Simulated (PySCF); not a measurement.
Isomers of CH6O2Si. Isolated molecules, 0 K electronic values unless said otherwise. One relaxed conformer stands for each flexible species; it need not be the lowest. Strings in code marks are SMILES.

The four lowest singlet excitations (Tamm–Dancoff). Calculation: PBE-D3(BJ)/def2-TZVP // B3LYP-D3(BJ)/def2-TZVP (PySCF). Excitations are Tamm–Dancoff values on a coarser integration grid. The basis has no diffuse functions, so Rydberg states are missing or too high.

```json
[
 {"state": "S1", "energy (eV)": "6.14", "wavelength (nm)": "202", "oscillator strength": "0.013"},
 {"state": "S2", "energy (eV)": "6.59", "wavelength (nm)": "188", "oscillator strength": "0.035"},
 {"state": "S3", "energy (eV)": "6.77", "wavelength (nm)": "183", "oscillator strength": "0.010"},
 {"state": "S4", "energy (eV)": "6.97", "wavelength (nm)": "178", "oscillator strength": "0.005"}
]
```

Question: Say which member gives these states.
A. `OC[SiH2]O`
B. `OC(O)[SiH3]` (H–O–C–Si torsion 176°, Si–C–O–H torsion 58°)
C. `C[SiH](O)O` (O–Si–O–H torsion 118°, O–Si–O–H torsion -51°)
D. `OCO[SiH3]` (H–O–C–O torsion -66°, O–C–O–Si torsion -57°)

Answer: B, `OC(O)[SiH3]` (H–O–C–Si torsion 176°, Si–C–O–H torsion 58°)
